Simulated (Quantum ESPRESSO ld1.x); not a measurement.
Input file for ld1.x (Quantum ESPRESSO 7.5):

```
 &input
    atom='Gd',
    iswitch=1,
    rel=1,
    lsd=1,
    dft='PW',
    config='[Ne] 3s2 3p1',
    verbosity='high',
    prefix='ld1',
    max_out_wfc=37,
    file_charge='ld1.rho',
 /
```

Command: `OMP_NUM_THREADS=1 ld1.x < ld1.in > ld1.out`

Standard output:

```
     Program LD1 v.7.5 starts

     --------------------------- All-electron run ----------------------------

     scalar relativistic calculation

     atomic number is 64.00
     dft =PW   lsd =1 sic =0 latt =0  beta=0.20 tr2=1.0E-14
     Exchange-correlation= PW
                           (   1   4   0   0   0   0   0)
     mesh =2097 r(mesh) = 100.39545 a.u. xmin = -8.00 dx = 0.00800
     1 Ry =  13.60569312 eV, c = 137.03599908

     n l     nl                  e(Ry)          e(Ha)          e(eV)
     1 0     1S 1( 1.00)   -3953.694989816   -1976.847494908 -53792.7607333
     2 0     2S 1( 1.00)    -867.754217776    -433.877108888 -11806.3975932
     2 1     2P 1( 3.00)    -803.777037110    -401.888518555 -10935.9437062
     3 0     3S 1( 1.00)    -351.630503042    -175.815251521  -4784.1767171
     3 1     3P 1( 1.00)    -332.320133835    -166.160066918  -4521.4457596
     1 0     1S 2( 1.00)   -3953.437843986   -1976.718921993 -53789.2620861
     2 0     2S 2( 1.00)    -867.511438713    -433.755719356 -11803.0944158
     2 1     2P 2( 3.00)    -803.491561548    -401.745780774 -10932.0596133
     3 0     3S 2( 1.00)    -350.753210082    -175.376605041  -4772.2405383
     3 1     3P 2( 0.00)    -331.442639381    -165.721319691  -4509.5068393

     final scf error:  7.8E-15 reached in  12 iterations

     Etot =  -17134.074077 Ry,   -8567.037039 Ha, -233120.953839 eV
     Total magnetization:    1.00 Bohr mag.

     Ekin =   18720.526091 Ry,    9360.263046 Ha,  254705.733097 eV
     Encl =  -37332.463390 Ry,  -18666.231695 Ha, -507934.040415 eV
     Eh   =    1712.490396 Ry,     856.245198 Ha,   23299.618808 eV
     Exc  =    -234.627174 Ry,    -117.313587 Ha,   -3192.265329 eV

     normalization and overlap integrals

     s(1S/1S) =  1.000000  <r> =   0.0219  <r2> =    0.0007  r(max) =   0.0140
     s(1S/2S) = -0.023219
     s(1S/3S) = -0.011151
     s(2S/2S) =  1.000000  <r> =   0.0920  <r2> =    0.0100  r(max) =   0.0786
     s(2S/3S) = -0.007077
     s(2P/2P) =  1.000000  <r> =   0.0810  <r2> =    0.0080  r(max) =   0.0634
     s(2P/3P) = -0.005743
     s(3S/3S) =  1.000000  <r> =   0.2211  <r2> =    0.0556  r(max) =   0.2104
     s(3P/3P) =  1.000000  <r> =   0.2149  <r2> =    0.0533  r(max) =   0.2037
     s(1S/1S) =  1.000000  <r> =   0.0219  <r2> =    0.0007  r(max) =   0.0140
     s(1S/2S) = -0.023222
     s(1S/3S) = -0.011144
     s(2S/2S) =  1.000000  <r> =   0.0920  <r2> =    0.0100  r(max) =   0.0786
     s(2S/3S) = -0.007075
     s(2P/2P) =  1.000000  <r> =   0.0810  <r2> =    0.0080  r(max) =   0.0634
     s(2P/3P) = -0.005741
     s(3S/3S) =  1.000000  <r> =   0.2212  <r2> =    0.0557  r(max) =   0.2104
     s(3P/3P) =  1.000000  <r> =   0.2150  <r2> =    0.0534  r(max) =   0.2037

     ------------------------ End of All-electron run ------------------------
```

Run on one thread of a shared host, so times are rough (Intel(R) Xeon(R) Processor @ 2.60GHz): 0.33 s of CPU time, 1.2 s wall, 12 iterations on 2097 mesh points.
